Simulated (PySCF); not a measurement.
# Ionisation energy of No(58+) by level of theory

No(58+) [Kr] 4d8 (3F) → No(59+) [Kr] 4d7 (4F), as a difference of total energies. All numbers are calculated (PySCF 2.14, the spin-free X2C one-electron Hamiltonian (Gaussian nucleus), in an uncontracted even-tempered set (18 s from 8.9 bohr⁻², ratio 2.5; 14 p from 12 bohr⁻², ratio 2.5; 8 d from 12 bohr⁻², ratio 2.5; 4 f from 53 bohr⁻², ratio 2.7; 3 g from 80 bohr⁻², ratio 2.7)). Correlated levels: outer shells: [Ar] 3d10 frozen; virtual orbitals above 40 to 60 times the deepest correlated orbital energy dropped. The calculations carry no spin-orbit coupling.

```json
{"method": "UHF", "ionisation energy (eV)": "3828.2"}
{"method": "B2PLYP", "ionisation energy (eV)": "3829.5"}
{"method": "PBEsol", "ionisation energy (eV)": "3829.9"}
{"method": "MP2 (outer shells)", "ionisation energy (eV)": "3828.6"}
{"method": "SCS-MP2 (outer shells)", "ionisation energy (eV)": "3828.6"}
```

Spin-orbit coupling is strong in these open shells (close to jj coupling). The scalar numbers leave it out and a first-order estimate fails, so it can dominate the gap to the real levels.

Breit and QED terms and the two-electron picture change are absent.

For comparison: 3790 ± 6 eV (theoretical estimate listed by NIST; NIST Atomic Spectra Database, ionization energies).
